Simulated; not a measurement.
PBE against PBE0 for F3HSi3, multiplicity 1. Each level is taken at its own relaxed geometries (where no basis is named, def2-TZVP; DFT functionals carry a dispersion term only where D3 is named).

The structure compared is the lowest at PBE0 among those that both levels reach and that pass the checks made (modes over 15 cm⁻¹, clear bonding, no singlet with degenerate open orbitals and, where defined, T1 under 0.022 for singlets or 0.03 for open shells and <S²> within 0.1 of the pure value). Its geometry at PBE0:

```xyz
7

Si     0.7473     1.2045    -0.0735
F     -2.1034    -0.2267     1.1887
F     -2.0290    -0.4225    -1.2624
Si     1.0609    -0.8977     0.1039
Si    -1.0655    -0.1891    -0.0173
F      2.1279    -2.0713     0.2302
H      1.2617     2.6027    -0.1695
```
Charge 0, spin multiplicity 1.

```
quantity                                                                  PBE   PBE0  PBE − PBE0
----------------------------------------------------------------------  -----  -----  ----------
F[Si][SiH]=[Si](F)F (C1) above F[Si]1=[SiH][Si]1(F)F (Cs) (kcal/mol)     12.2   14.9        -2.8
F[Si]1=[Si](F)[SiH]1F (Cs) above F[Si]1=[SiH][Si]1(F)F (Cs) (kcal/mol)    5.8    6.7        -0.9
mean F–Si bond (Å)                                                      1.613  1.591      +0.022
mean Si–H bond (Å)                                                      1.507  1.493      +0.014
shortest Si–Si bond (Å)                                                 2.155  2.133      +0.022
longest Si–Si bond (Å)                                                  2.307  2.287      +0.020
highest mode (cm⁻¹)                                                      2091   2181         -90
harmonic zero-point energy (kcal/mol)                                   11.48  12.14       -0.66
```

Energy differences are electronic, without zero-point terms. The ab initio and DFT runs are restricted. Only some starts were tried; other isomers or loose complexes may lie lower. Modes are matched by rank, not by symmetry. 

PBE0 is itself an approximate functional, so these are differences between two approximations. Differences are taken before rounding.
Bonds are judged by distance (1.2 times the sum of covalent radii, 1.32 for bridging hydrogen, 1.5 where pieces are held stiffly; atoms across a flat four-ring of two O, N, S or halogen bridges, and doubly bridged s-block atoms, are not joined).
